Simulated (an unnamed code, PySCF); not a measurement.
Torsion N1–Se2–O3–H6 in H3NOSe (SMILES N[Se]O); at each angle all else is relaxed with GFN2-xTB, and the levels are single points there.
Geometry at 270° (charge 0, multiplicity 1):
```xyz
6

N     -1.0056     0.0242    -0.0767
Se     0.4950    -0.4052     0.8792
O      1.6931    -0.2491    -0.4530
H     -1.7335    -0.6757    -0.0061
H     -1.3822     0.9333     0.1648
H      1.8036    -1.0854    -0.9140
```

Quantity: the energy at 180° less that at 270°.

On the grid 0° to 330°, 180° is the highest and 270° the lowest point at MP2/CBS(cc-pVTZ, cc-pVQZ) + ΔCCSD(T)/cc-pVTZ.

Frozen-core correlation. Filled d and f shells under p-block atoms count as core. CBS: X⁻³ extrapolation of the correlation energy, Hartree–Fock from the larger set.

Codes used: unnamed code (Gaussian orbitals); PySCF for the dispersion terms.

Costs are ratios of core time to PBE/def2-TZVPP (roughly 4 s), for whole runs (searches for the state included, and forces where a run took them) on one shared machine, so rough; each difference counts from 22.3 kJ/mol (MP2/CBS(cc-pVTZ, cc-pVQZ) + ΔCCSD(T)/cc-pVTZ, a level with limits of its own).

| level | basis functions | cost | difference (kJ/mol) |
|---|---|---|---|
| SVWN5/def2-TZVPP | 152 | ×0.8 | 1.3 |
| BLYP/def2-TZVPP | 152 | ×1 | 0.5 |
| BLYP-D3(BJ)/def2-TZVPP | 152 | ×1 | 0.7 |
| PBE/def2-TZVPP | 152 | ×1 | 1.1 |
| PBE-D3(BJ)/def2-TZVPP | 152 | ×1 | 1.2 |
| B3LYP-D3(BJ)/def2-TZVPP | 152 | ×2 | -0.1 |
| PBE0/def2-TZVPP | 152 | ×2 | 0.1 |
| CCSD(T)/cc-pVDZ | 70 | ×2 | 3.3 |
| r2SCAN-D3(BJ)/def2-TZVPP | 152 | ×2 | 0.1 |
| MP2/cc-pVQZ | 268 | ×3 | 0.0 |
| wB97X-V/def2-TZVPP | 152 | ×3 | 0.2 |
| CCSD(T)/cc-pVTZ | 145 | ×10 | 2.1 |

What the step from CCSD(T)/cc-pVDZ to CCSD(T)/cc-pVTZ costs and buys: 70 to 145 functions, cost ×7 (rough); the difference goes from 3.3 to 2.1 kJ/mol.

The unnamed code is an electronic-structure program.
